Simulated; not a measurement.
Results of a calculation; reference values are marked as such.
Species: Sg+. Configuration: [Rn] 5f14 6d3 7s2. Code: a radial shooting solver on a logarithmic mesh with Libxc functionals. Model: Dirac Kohn-Sham, PBE, spin-unpolarised, spherical densities, finite nucleus; open shells are shared between the two j in proportion to 2j + 1; Fermi nuclear charge, rms radius 5.97 fm (estimated from 0.836 A^(1/3) + 0.57 fm).

Unscreened Slater integrals over Kohn-Sham orbitals (eV). Large and small components are both included. Empty in this configuration: 7p1/2.

integral           value
F0(6d5/2,6d5/2)   11.072
F2(6d5/2,6d5/2)   5.7727
F4(6d5/2,6d5/2)   3.8041
F0(6d5/2,6d3/2)   11.454
F2(6d5/2,6d3/2)   5.9609
G2(6d5/2,6d3/2)   5.9360
G4(6d5/2,6d3/2)   3.9185
F0(6d5/2,7s1/2)   9.5986
G2(6d5/2,7s1/2)   3.8644
F0(6d5/2,5f7/2)   14.090
F2(6d5/2,5f7/2)   3.9088
F4(6d5/2,5f7/2)   1.9100
G1(6d5/2,5f7/2)   1.5597
G3(6d5/2,5f7/2)   1.2895
G5(6d5/2,5f7/2)   1.0064
F0(6d5/2,7p1/2)   8.3284
G3(6d5/2,7p1/2)   2.1588
F0(6d3/2,6d3/2)   11.885
F2(6d3/2,6d3/2)   6.2167
F0(6d3/2,7s1/2)   9.8117
G2(6d3/2,7s1/2)   3.5466
F0(6d3/2,5f7/2)   14.991
F2(6d3/2,5f7/2)   4.4761
G3(6d3/2,5f7/2)   1.6003
G5(6d3/2,5f7/2)   1.2386
F0(6d3/2,7p1/2)   8.4585
G1(6d3/2,7p1/2)   2.7339
F0(7s1/2,7s1/2)   8.7707
F0(7s1/2,5f7/2)   11.159
G3(7s1/2,5f7/2)  0.51797
F0(7s1/2,7p1/2)   7.8327
G1(7s1/2,7p1/2)   5.1238
F0(5f7/2,5f7/2)   28.168
F2(5f7/2,5f7/2)   14.153
F4(5f7/2,5f7/2)   9.3353
F6(5f7/2,5f7/2)   6.8951
F0(5f7/2,7p1/2)   9.2714
G4(5f7/2,7p1/2)  0.31571
F0(7p1/2,7p1/2)   7.1816

The calculation behind this took 0.53 s of wall time on one thread of Intel Xeon Platinum 8259CL. The host was shared with other jobs.
